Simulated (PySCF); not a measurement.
C5H9N, SMILES CC(C)=C=CN. Atoms are numbered in the order given.

```xyz
15

C     -1.8825    -1.0855    -0.2017
C     -0.9492     0.0892     0.0007
C     -1.5852     1.3502     0.5468
C      0.3345     0.0226    -0.2873
C      1.6212     0.0033    -0.5702
N      2.6744    -0.2720     0.3220
H     -2.6911    -0.8187    -0.9041
H     -1.3504    -1.9615    -0.5980
H     -2.3638    -1.3665     0.7509
H     -0.8472     2.1551     0.6676
H     -2.0557     1.1535     1.5257
H     -2.3835     1.7030    -0.1290
H      1.9502     0.2832    -1.5800
H      2.3644    -0.7114     1.1835
H      3.4238    -0.8114    -0.1010
```
Charge 0, spin multiplicity 1.

Coordinates come from a ωB97X-D3(BJ)/def2-SVP optimisation. This is a generated structure with no PubChem entry under its InChIKey; it may be hypothetical. One conformer was computed; it need not be the lowest.

Computed with M06-2X/def2-TZVP run with PySCF.

ESP charges are fitted to the potential on shells at 1.4 to 2.0 van der Waals radii. Atomic charges (e):

```json
[
 {"atom": "C1", "Mulliken": "?", "ESP fit": "-0.82", "Löwdin": "-0.27", "meta-Löwdin": "-0.32", "IAO": "-0.41"},
 {"atom": "C2", "Mulliken": "-0.02", "ESP fit": "0.66", "Löwdin": "-0.23", "meta-Löwdin": "0.01", "IAO": "0.00"},
 {"atom": "C3", "Mulliken": "?", "ESP fit": "-0.63", "Löwdin": "-0.26", "meta-Löwdin": "-0.33", "IAO": "-0.41"},
 {"atom": "C4", "Mulliken": "-0.06", "ESP fit": "-0.54", "Löwdin": "-0.10", "meta-Löwdin": "-0.12", "IAO": "-0.12"},
 {"atom": "C5", "Mulliken": "?", "ESP fit": "0.20", "Löwdin": "-0.28", "meta-Löwdin": "-0.05", "IAO": "-0.07"},
 {"atom": "N6", "Mulliken": "-0.51", "ESP fit": "-0.81", "Löwdin": "-0.11", "meta-Löwdin": "-0.47", "IAO": "-0.55"},
 {"atom": "H7", "Mulliken": "?", "ESP fit": "0.21", "Löwdin": "0.13", "meta-Löwdin": "0.11", "IAO": "0.14"},
 {"atom": "H8", "Mulliken": "?", "ESP fit": "0.21", "Löwdin": "0.13", "meta-Löwdin": "0.12", "IAO": "0.15"},
 {"atom": "H9", "Mulliken": "?", "ESP fit": "0.21", "Löwdin": "0.13", "meta-Löwdin": "0.11", "IAO": "0.14"},
 {"atom": "H10", "Mulliken": "?", "ESP fit": "0.18", "Löwdin": "0.13", "meta-Löwdin": "0.12", "IAO": "0.15"},
 {"atom": "H11", "Mulliken": "?", "ESP fit": "0.16", "Löwdin": "0.13", "meta-Löwdin": "0.11", "IAO": "0.14"},
 {"atom": "H12", "Mulliken": "?", "ESP fit": "0.15", "Löwdin": "0.13", "meta-Löwdin": "0.11", "IAO": "0.14"},
 {"atom": "H13", "Mulliken": "0.14", "ESP fit": "0.12", "Löwdin": "0.15", "meta-Löwdin": "0.13", "IAO": "0.16"},
 {"atom": "H14", "Mulliken": "?", "ESP fit": "0.38", "Löwdin": "0.16", "meta-Löwdin": "0.23", "IAO": "0.27"},
 {"atom": "H15", "Mulliken": "?", "ESP fit": "0.33", "Löwdin": "0.16", "meta-Löwdin": "0.23", "IAO": "0.26"}
]
```

### Question
Fill in the missing entries. (The exact figures need the calculation; the answer reports its results.)

### Answer

- C1, Mulliken: -0.42
- C3, Mulliken: -0.42
- C5, Mulliken: -0.06
- H7, Mulliken: 0.14
- H8, Mulliken: 0.14
- H9, Mulliken: 0.14
- H10, Mulliken: 0.15
- H11, Mulliken: 0.14
- H12, Mulliken: 0.14
- H14, Mulliken: 0.24
- H15, Mulliken: 0.24

### Question
Give the Mayer and Wiberg (Löwdin basis) orders of the bonds. (An estimate is asked for; the answer gives what the named calculation found.)

### Answer

| bond | Mayer | Wiberg |
|---|---|---|
| C1–C2 | 0.92 | 1.21 |
| C2–C3 | 0.94 | 1.21 |
| C2–C4 | 1.96 | 1.92 |
| C4–C5 | 1.94 | 2.02 |
| C5–N6 | 1.05 | 1.55 |
| C1–H7 | 0.96 | 0.89 |
| C1–H8 | 0.98 | 0.90 |
| C1–H9 | 0.96 | 0.89 |
| C3–H10 | 0.98 | 0.90 |
| C3–H11 | 0.96 | 0.89 |
| C3–H12 | 0.96 | 0.89 |
| C5–H13 | 0.92 | 0.83 |
| N6–H14 | 0.93 | 0.94 |
| N6–H15 | 0.92 | 0.94 |
